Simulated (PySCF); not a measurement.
Assigning NMR signals

Atom-mapped SMILES (the numbers label the heavy atoms): `[F:1][CH2:2][O:3][c:4]1[cH:5][cH:6][cH:7][cH:8][cH:9]1` (H(Xn): hydrogen on atom n).

[PySCF: geometry: PBE0-D3(BJ)/def2-TZVP; shielding tensors at B97-2/pcSseg-2 (GIAO); one computed conformer; non-relativistic; gas phase; averaged over atoms made equivalent by symmetry, fast rotation or ring inversion]

Referencing at the same level of theory: ¹³C, ¹H vs TMS.

**Question.** Assign these signals to the numbered atoms. ¹³C{¹H} NMR (computed): δ 166.4 (C), 136.6 (CH), 128.5 (CH), 121.5 (CH), 106.5 (CH2).

**Answer.** 
166.4 → C4, aromatic carbon bearing oxygen: an ipso carbon deshielded by its heteroatom
136.6 → C6/C8, aromatic CH: the aromatic region
128.5 → C7, aromatic CH
121.5 → C5/C9, aromatic CH
106.5 → C2, sp3 CH2 bonded to F and O: 2 electronegative neighbours deshield it

**Question.** Assign these signals to the numbered atoms. ¹H NMR (600 MHz, computed): δ 7.60 (m, 2H), 7.36 (d, 2H), 7.31 (t, 1H), 5.77 (m, 2H).

**Answer.** 
```tsv
δ (ppm)	atoms	environment	reason
7.60	H(C6)/H(C8)	hydrogen on an aromatic CH	ring-current deshielding
7.36	H(C5)/H(C9)	hydrogen on an aromatic CH	–
7.31	H(C7)	hydrogen on an aromatic CH	–
5.77	H(C2)	hydrogen on an sp3 CH2 bonded to F and O	its carbon carries F and O, hence the downfield position
```

H(C5)/H(C9) and H(C7) lie closer than the usual error of such a calculation, so a measured spectrum could show them in the other order.

Splittings by ¹⁹F in the carbon and heteronuclear signals aren't shown, as no couplings were computed. Shifts are as computed. Against solution values, carbons near 30 ppm lie about +3 ppm off and those near 130 ppm about +7 ppm. Of 1211 compounds with measured shifts, 218 miss one by over three times the rms of a fit or turn the order of signals round; such compounds aren't used in these exercises. No couplings were computed; multiplicities are counted from neighbouring protons, with m where these are inequivalent, close in shift, in a saturated or five-membered ring or joined by F or P, and br s for small geminal =CH2 splittings.

Timing: the B97-2/pcSseg-2 NMR shielding run behind this (16 atoms in its input) took 3.1 min of wall time on 2 threads of Intel Xeon at 2.5 GHz, with a peak memory of 2.8 GiB. The host was shared with other jobs, which can slow a run.
